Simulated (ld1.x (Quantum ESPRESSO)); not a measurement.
# Logarithmic derivatives: Mg (Z = 12), PAW

ld1.x (Quantum ESPRESSO) 7.5 input, shortened:

```
&input
   title='Mg', zed=12., rel=1, dft='PBE', iswitch=3,
   config='[Ne] 3s0.5 3p0'
 /
 &inputp
   pseudotype=3, lpaw=.true., tm=.true., lloc=-1, rcloc=1.10,
   nlcc=.true., rcore=0.95,
   which_augfun='BG', rmatch_augfun=0.90
 /
4
2S  1  0   2.00   0.00  1.00  1.30  0.0
3S  2  0   0.50   0.00  1.00  1.30  0.0
2P  2  1   6.00   0.00  1.00  1.15  0.0
3P  3  1   0.00   0.00  1.00  1.15  0.0
 &test
   configts(1)='2s2 2p6 3s0.5 3p0'
 /
```

The phase is arctan(r·u′/u) with u = r·R(r), unwrapped; energies in Ry, scanned from -9 to 5 Ry. A pole is an energy at which the radial function vanishes at the test radius. The pseudo phase is shifted by a multiple of π to meet the all-electron one at the reference energy, and phase errors are pseudo minus all-electron; the curves can meet again beyond the range given. Levels narrower than the energy grid can be missing from the lists of poles.

```csv
channel,radius (bohr),reference energy (Ry),"poles, all-electron","poles, pseudo",unbroken range about the reference energy with phases within 0.05 rad,phase error 1 Ry above the reference energy (rad)
s,1.40,-1.10,-6.31,-6.27,-7.3 to -0.5,-0.104
p,1.40,-0.75,-3.83,-3.83,the whole range,-0.000
```

The ghost test of this file was not conclusive. Its overlap operator is not positive definite in a basis up to 400 Ry (lowest eigenvalue s -215.02), so the file is unfit for use: the generalised eigenproblem breaks down once the basis is large enough, and its test numbers describe a broken file.

Phases in the p channel:

```csv
E (Ry),all-electron,pseudo
-9.00,1.279,1.279
-8.76,1.272,1.272
-8.52,1.264,1.264
-8.28,1.255,1.255
-8.04,1.246,1.246
-7.80,1.235,1.235
-7.56,1.222,1.222
-7.32,1.208,1.208
-7.08,1.191,1.191
-6.84,1.171,1.171
-6.60,1.146,1.146
-6.36,1.114,1.114
-6.12,1.073,1.073
-5.88,1.014,1.014
-5.64,0.927,0.927
-5.40,0.781,0.780
-5.16,0.501,0.501
-4.92,-0.062,-0.063
-4.68,-0.777,-0.777
-4.44,-1.201,-1.201
-4.20,-1.411,-1.410
-3.96,-1.528,-1.528
-3.72,-1.603,-1.603
-3.48,-1.656,-1.656
-3.24,-1.696,-1.696
-3.00,-1.729,-1.729
-2.76,-1.757,-1.757
-2.52,-1.781,-1.781
-2.28,-1.803,-1.803
-2.04,-1.824,-1.824
-1.80,-1.844,-1.844
-1.56,-1.864,-1.864
-1.32,-1.884,-1.884
-1.08,-1.904,-1.904
-0.84,-1.925,-1.925
-0.60,-1.948,-1.948
-0.36,-1.971,-1.971
-0.12,-1.997,-1.997
0.12,-2.025,-2.025
0.36,-2.055,-2.055
0.60,-2.089,-2.089
0.84,-2.127,-2.127
1.08,-2.171,-2.171
1.32,-2.220,-2.220
1.56,-2.277,-2.278
1.80,-2.344,-2.345
2.04,-2.422,-2.423
2.28,-2.515,-2.516
2.52,-2.623,-2.625
2.76,-2.750,-2.752
3.00,-2.895,-2.898
3.24,-3.055,-3.059
3.48,-3.225,-3.229
3.72,-3.395,-3.400
3.96,-3.557,-3.562
4.20,-3.704,-3.709
4.44,-3.832,-3.837
4.68,-3.942,-3.947
4.92,-4.035,-4.040
```

The run behind this took 4.5 s of wall time on one thread (processor not recorded).
